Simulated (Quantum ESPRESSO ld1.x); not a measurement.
Results of a calculation; reference values are marked as such.
Species: Po48+. Configuration: [Kr]. Code: ld1.x of Quantum ESPRESSO 7.5. Model: Dirac Kohn-Sham, BLYP, spin-unpolarised, spherical densities, point nucleus.

Radial electron density D(r) = 4 pi r^2 rho(r):

r (bohr),D(r) (e/bohr)
0.001227,19.28
0.001384,22.69
0.001548,26.34
0.001745,30.79
0.001968,35.84
0.002219,41.51
0.002502,47.83
0.002821,54.78
0.00318,62.31
0.003586,70.34
0.004043,78.73
0.004558,87.28
0.005139,95.74
0.005795,103.8
0.006533,111.0
0.007366,117.1
0.008306,121.6
0.009365,124.3
0.01047,125.0
0.01181,123.9
0.01332,121.2
0.01501,117.4
0.01693,113.7
0.01909,111.2
0.02152,111.0
0.02426,114.1
0.02736,120.7
0.03084,130.3
0.03478,141.1
0.03921,150.8
0.04421,156.6
0.04985,156.3
0.0562,149.5
0.06337,138.1
0.07088,126.8
0.07991,118.4
0.0901,117.5
0.1016,124.3
0.1145,134.7
0.1291,141.6
0.1456,138.1
0.1642,121.9
0.1851,96.87
0.2087,71.29
0.2353,52.77
0.2653,43.78
0.2991,40.78
0.3373,37.79
0.3803,31.11
0.4288,21.45
0.4796,12.58
0.5407,5.704
0.6097,2.023
0.6874,0.5493
0.7751,0.1118
0.8739,0.01667
0.9853,0.001723
1.111,0.0001154

D(r) has 3 maxima, at r = 0.0104, 0.0468, 0.132 bohr, and minima at 0.0205, 0.0859 bohr, inside which lie 2.04, 10.90 electrons.

The calculation behind this needed 1.1 s of wall time on one thread (processor not recorded).
